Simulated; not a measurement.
```yaml
crystal:
  periodic: [false, false, false]
  atoms:
    - {symbol: K, position_ang: [1.908375, 1.488660, -1.436885]}
    - {symbol: K, position_ang: [-1.746156, -0.051942, -0.283789]}
    - {symbol: K, position_ang: [1.437310, -1.355141, 2.008247]}
    - {symbol: Br, position_ang: [-0.726347, 0.997946, -3.071958]}
    - {symbol: Br, position_ang: [-1.337922, -2.687005, 1.391717]}
    - {symbol: Br, position_ang: [0.464740, 1.607492, 1.392668]}
basis:
  gaussian: {orbitals: def2-TZVPD, initial_orbitals: start.molden}
total_charge: -1
magnetization: {spin_polarized: true, initial_magnetization: 1}
hamiltonian: {xc: {name: wB97X-V}}
scf: {omitted_lower_state_checks: [starts]}
output: {orbitals: {seedname: orbitals}}
```

The file start.molden holds the orbitals of an earlier run on this structure, at another level or in another basis.

```sh
$ dft run in.yaml --threads 4 --pin off --events-out ev --progress --plain --max-ram 4787MiB
```

Task: Does this run fit into the memory that it is given?

Result: No. It has 279 basis functions, and the program plans for 8 GiB where 5 GiB are given.

The wB97X-V/def2-TZVPD single point behind this (6 atoms in its input) lasted 3 s of wall time on 4 threads of Arm Neoverse V2. The host was shared, so the time is rough. The program was a development build.
